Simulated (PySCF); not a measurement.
**NMR data sheet: C₅H₃F₅**

```
Formula                               : C5H3F5
SMILES                                : C=C=CC(F)(F)C(F)(F)F
InChI                                 : InChI=1S/C5H3F5/c1-2-3-4(6,7)5(8,9)10/h3H,1H2
Point group of the computed structure : C1
Degrees of unsaturation               : 2
Carbon signals                        : 5
Proton signals                        : 2
```

Bonds (- single, = double, # triple, : aromatic): C1=C2 1.288 Å, C2=C3 1.300 Å, C3-C4 1.502 Å, C4-F5 1.354 Å, C4-F6 1.356 Å, C4-C7 1.556 Å, C7-F8 1.329 Å, C7-F9 1.336 Å, C7-F10 1.336 Å. C1 carries H11, H12; C3 carries H13.

[PySCF 2.14: GFN2-xTB structure; NMR shieldings at PBE0/pcSseg-1/GIAO; fast rotation and ring inversion assumed for equivalent nuclei; relativity neglected; no solvent; single conformer]

References, each an isolated molecule treated in the same way: 1H, 13C against TMS; 19F against CFCl3.

| carbon | δC, type | δH (multiplicity) | HMBC from (2–3 bonds) | span of the C tensor (ppm) |
| --- | --- | --- | --- | --- |
| C1 | 85.4, CH2 | 5.52 (m) | H13 | 166 |
| C2 | 224.0, C | – | H13, H11/H12 | 63 |
| C3 | 91.4, CH | 5.66 (m) | H11/H12 | 120 |
| C4 | 120.2, C | – | H13 | 25 |
| C7 | 129.5, C | – | H13 | 13 |

Other nuclei:
```
    atoms  nucleus              environment  δ (ppm)  σ (ppm)
F8/F9/F10      19F  fluorine of a CF3 group    -98.7    269.6
    F5/F6      19F  fluorine of a CF2 group   -131.5    302.5
```

1. Carbon types of the structure: 3 × C, 1 × CH, 1 × CH2, which accounts for all hydrogens.
2. δC 224.0: central carbon of an allene; the central sp carbon of an allene is among the most deshielded carbons of hydrocarbons.
3. δC 129.5: CF3 carbon; 3 electronegative neighbours deshield it.
4. δC 120.2: allylic fully substituted sp3 carbon bonded to 2 F; 2 electronegative neighbours deshield it.
5. δC 91.4, 85.4: terminal carbon of a cumulated C=C=C unit.
6. δH 5.66, 5.52: hydrogen on a terminal carbon of a cumulated C=C=C unit; olefinic region.

Splittings by 19F in the carbon and heteronuclear signals aren't shown, as no couplings were computed. Shifts are as computed. Against solution values, carbons near 30 ppm lie about +3 ppm off and those near 130 ppm about +5 ppm. Of 1211 compounds with measured shifts, 218 miss one by over three times the rms of a fit or turn the order of signals round; such compounds aren't used in these exercises. Unscaled 19F shifts against computed CFCl3 carry errors that often reach 10 to 50 ppm. No couplings were computed; multiplicities are counted from neighbouring protons, with m where these are inequivalent, close in shift, in a saturated or five-membered ring or joined by F or P, and br s for small geminal =CH2 splittings.

Cost: the PBE0/pcSseg-1 NMR shielding run behind this (13 atoms in its input) took 34 s of wall time on one thread (processor not recorded).
